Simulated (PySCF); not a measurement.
Compound: C₆H₆N₂S.
Geometry (PBE0-D3(BJ)/def2-SVP, Å), atoms numbered from 1 in this order:
```
atom  x, y, z in Å
N1    -2.511    0.638    0.597
C2    -1.710    0.097   -0.338
S3    -2.290   -0.449   -1.786
C4    -0.266    0.056    0.007
C5     0.579   -0.904   -0.559
C6     1.922   -0.907   -0.211
C7     2.381    0.059    0.687
N8     1.598    0.994    1.216
C9     0.313    0.988    0.882
H10   -2.187    0.819    1.537
H11   -3.503    0.688    0.401
H12    0.155   -1.622   -1.265
H13    2.610   -1.647   -0.626
H14    3.435    0.078    0.988
H15   -0.294    1.798    1.306
```

Computed, not measured: TDDFT B3LYP/def2-SVPD, vertical, gas phase, core orbitals frozen in the response (PySCF).

Q: What does the calculation give for the low-lying excited states?

A: 

| state | E (eV) | λ (nm) | f | main configurations (H = HOMO, L = LUMO) |
| --- | --- | --- | --- | --- |
| S1 | 2.78 | 445.7 | 0.0029 | H→L (97%) |
| S2 | 4.00 | 310.1 | 0.011 | H→L+1 (83%), H-1→L (14%) |
| S3 | 4.13 | 300.0 | 0.103 | H-1→L (58%), H-2→L (20%), H→L+1 (15%) |
| S4 | 4.26 | 291.3 | 0.037 | H-2→L (75%), H-1→L (20%) |
| S5 | 4.63 | 267.5 | 0.017 | H-1→L+1 (86%) |
| S6 | 4.88 | 254.1 | 0.0026 | H-2→L+1 (94%) |
| S7 | 4.99 | 248.7 | 0.017 | H→L+2 (66%), H-3→L (25%) |
| S8 | 5.09 | 243.5 | 0.140 | H-3→L (54%), H→L+2 (29%) |
| S9 | 5.35 | 231.8 | 0.034 | H-4→L (62%), H-3→L+1 (24%) |
| S10 | 5.47 | 226.6 | 0.036 | H→L+3 (87%) |

Triplets (Tamm–Dancoff): T1 2.48 eV, H→L (95%); T2 2.82 eV, H-1→L (92%); T3 3.89 eV, H→L+1 (50%), H-3→L (28%); T4 3.93 eV, H-3→L (50%), H→L+1 (27%).

The lowest singlet comes at 446 nm (268 kJ/mol) in the visible; it is very weak; its leading configuration is HOMO→LUMO (97%). The strongest level in the table is S8 at 5.09 eV (244 nm, f = 0.140). Löwdin shares by element: HOMO sulfur 75%, carbon 11% or more; LUMO carbon 42% or more, sulfur 20% (atoms not listed hold the other 38%). Of the 10 states listed, 8 reach f = 0.01 and none stays under 0.0005. Orbital energies (eV): HOMO-3 -7.88, HOMO-2 -7.56, HOMO-1 -6.77, HOMO -6.16, LUMO -2.28, LUMO+1 -1.38, LUMO+2 -0.20. The oscillator strengths of these states sum to 0.401; summed over the whole spectrum of an exact calculation they would give the number of electrons, 72 (Thomas–Reiche–Kuhn). S1 lies in the visible range (380 to 750 nm), at 446 nm, f = 0.0029; light of that wavelength is blue, and its complementary colour is yellow; a Tamm–Dancoff triplet lies at 499 nm, without intensity as long as spin–orbit coupling is left out. The vertical ionisation energy (ΔSCF) is 8.33 eV, 2.85 eV above S10. Only the lowest 10 singlets were computed, as vertical energies without vibronic structure.

One conformer stands for the species.

Timing: the TDDFT B3LYP/def2-SVPD run behind this (15 atoms in its input) took 3.9 min of wall time on one thread (processor not recorded).
